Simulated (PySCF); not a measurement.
## Two-photon absorption: `CC(=C=CC)SC`, C₆H₁₀S

Molfile (atoms numbered from 1):
```
C6H10S
     RDKit          3D

 17 16  0  0  0  0  0  0  0  0999 V2000
    2.7834    0.7984    0.5272 C   0  0  0  0  0  0  0  0  0  0  0  0
    1.7758    0.1768   -0.3946 C   0  0  0  0  0  0  0  0  0  0  0  0
    0.6286   -0.3428   -0.0240 C   0  0  0  0  0  0  0  0  0  0  0  0
   -0.5161   -0.8565    0.3663 C   0  0  0  0  0  0  0  0  0  0  0  0
   -0.7002   -2.2970    0.7559 C   0  0  0  0  0  0  0  0  0  0  0  0
   -2.0176    0.0850    0.4822 S   0  0  0  0  0  0  0  0  0  0  0  0
   -1.4612    1.7195   -0.0177 C   0  0  0  0  0  0  0  0  0  0  0  0
    3.7581    0.2898    0.4452 H   0  0  0  0  0  0  0  0  0  0  0  0
    2.4535    0.7507    1.5741 H   0  0  0  0  0  0  0  0  0  0  0  0
    2.9542    1.8556    0.2639 H   0  0  0  0  0  0  0  0  0  0  0  0
    2.0357    0.1588   -1.4637 H   0  0  0  0  0  0  0  0  0  0  0  0
    0.2469   -2.8449    0.6684 H   0  0  0  0  0  0  0  0  0  0  0  0
   -1.4494   -2.7809    0.1089 H   0  0  0  0  0  0  0  0  0  0  0  0
   -1.0596   -2.3743    1.7945 H   0  0  0  0  0  0  0  0  0  0  0  0
   -1.0643    1.7052   -1.0428 H   0  0  0  0  0  0  0  0  0  0  0  0
   -0.6885    2.0995    0.6664 H   0  0  0  0  0  0  0  0  0  0  0  0
   -2.3417    2.3748    0.0249 H   0  0  0  0  0  0  0  0  0  0  0  0
  1  2  1  0
  2  3  2  0
  3  4  2  0
  4  5  1  0
  4  6  1  0
  6  7  1  0
  1  8  1  0
  1  9  1  0
  1 10  1  0
  2 11  1  0
  5 12  1  0
  5 13  1  0
  5 14  1  0
  7 15  1  0
  7 16  1  0
  7 17  1  0
M  END
```

Method used: TDDFT CAM-B3LYP/aug-cc-pVDZ excited states, vertical, gas phase in PySCF 2.14.0. Geometry: PBE0-D3(BJ)/def2-SVP.

(1) How strongly do the lowest singlets absorb one photon, and two photons of half the energy?

Results:

(1) δ for parallel linear polarisation; σ at the peak of a Lorentzian of half width 0.1 eV, single beam; Ω is circular over linear.
| state | E (eV) | f | photon λ (nm) | δ (au) | σ (GM) | Ω | main |
| --- | --- | --- | --- | --- | --- | --- | --- |
| S1 | 4.60 | 0.000 | 539 | 2.31 | 0.02 | 1.26 | HOMO→LUMO+4 0.45, HOMO→LUMO+1 0.19 |
| S2 | 5.18 | 0.015 | 479 | 187 | 1.83 | 0.80 | HOMO→LUMO 0.72, HOMO→LUMO+2 0.11 |
| S3 | 5.49 | 0.006 | 452 | 50.9 | 0.56 | 1.41 | HOMO→LUMO+1 0.44, HOMO→LUMO+4 0.10 |
| S4 | 5.68 | 0.172 | 436 | 200 | 2.36 | 0.76 | HOMO→LUMO+2 0.48, HOMO→LUMO+11 0.11 |
| S5 | 5.90 | 0.002 | 421 | 392 | 5.00 | 0.82 | HOMO→LUMO+3 0.72, HOMO→LUMO+2 0.09 |
| S6 | 5.98 | 0.001 | 414 | 6.96 | 0.09 | 1.48 | HOMO−1→LUMO 0.42, HOMO−1→LUMO+11 0.26 |

Among these, the strongest one-photon state is S4, the strongest two-photon state S5, with a dipole change of 4.3 D (relaxed, norm of the difference vector).

The PySCF run behind this (17 atoms in its input) took 59 s on one thread of Arm Neoverse V2. The host was shared, so the time is rough.
